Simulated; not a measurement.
`CC[SiH]([AlH2])S` and `CC[SiH2][AlH2]` differ in one atom or group.

PBE0-D4/def2-TZVP geometries, multiplicity 1. Each molecule was computed in one conformer, which needn't be the lowest.

| property | `CC[SiH]([AlH2])S` |
| --- | --- |
| HOMO energy (PBE/def2-TZVPP) / eV | -5.65 |
| HOMO–LUMO gap (PBE/def2-TZVPP) / eV | 4.28 |
| LUMO energy (ωB97M-V/def2-TZVPP) / eV | 1.11 |
| size of the dipole moment (ωB97M-V/def2-TZVPP) / D | 1.98 |
| HOMO energy (PBE0/def2-TZVPP) / eV | -6.65 |
| LUMO energy (B3LYP/def2-TZVPP) / eV | -0.73 |

Q: Give the same properties after the change, and the shifts. (Estimate.)

A: Computed: 
| property | `CC[SiH2][AlH2]` | shift |
| --- | --- | --- |
| HOMO energy (PBE/def2-TZVPP) / eV | -6.17 | -0.52 |
| HOMO–LUMO gap (PBE/def2-TZVPP) / eV | 3.46 | -0.82 |
| LUMO energy (ωB97M-V/def2-TZVPP) / eV | -0.34 | -1.45 |
| size of the dipole moment (ωB97M-V/def2-TZVPP) / D | 0.90 | -1.08 |
| HOMO energy (PBE0/def2-TZVPP) / eV | -7.24 | -0.59 |
| LUMO energy (B3LYP/def2-TZVPP) / eV | -2.15 | -1.42 |

With PBE0 the HOMO falls by 0.59 eV and the LUMO falls by 1.41 eV, so the gap narrows by about 0.82 eV. PBE moves the HOMO by -0.52 eV and ωB97M-V by -0.61 eV. Dipoles are sizes alone; their direction can turn.

B3LYP here is the variant with VWN-RPA as its local correlation; programs differ in this.

Positive LUMOs are unbound, so they and the gaps depend on the basis.

Wall times of runs on species here (13 to 14 atoms): PBE0-D4/def2-TZVPP single point (2 runs), 3.4 to 6.5 s each; wB97M-V/def2-TZVPP single point (2 runs), 13 to 23 s each; PBE0-D4/def2-TZVP relaxation (2 runs), 33 to 57 s each. They ran on 4 threads of Arm Neoverse V1. The hosts were shared, and the program was a development build.
